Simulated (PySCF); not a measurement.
CH4BBr, SMILES CBBr. Heavy atoms are numbered as in [BH:1]([Br:3])[CH3:4]. Hydrogens are named by the atom that carries them.

Geometry optimised at PBE0-D3(BJ)/def2-TZVP.

Calculation: PBE/def2-TZVPD (PySCF).

ESP charges are fitted to the potential on shells at 1.4 to 2.0 van der Waals radii. Atomic charges (e), one atom of each kind:

```tsv
atom	ESP fit	meta-Löwdin	IAO
B1 (BH)	0.32	0.05	0.05
H on B1	-0.10	0.02	0.02
Br3	-0.14	-0.04	0.00
C4 (CH3)	-0.49	-0.47	-0.60
H on C4	0.12	0.13	0.16
```
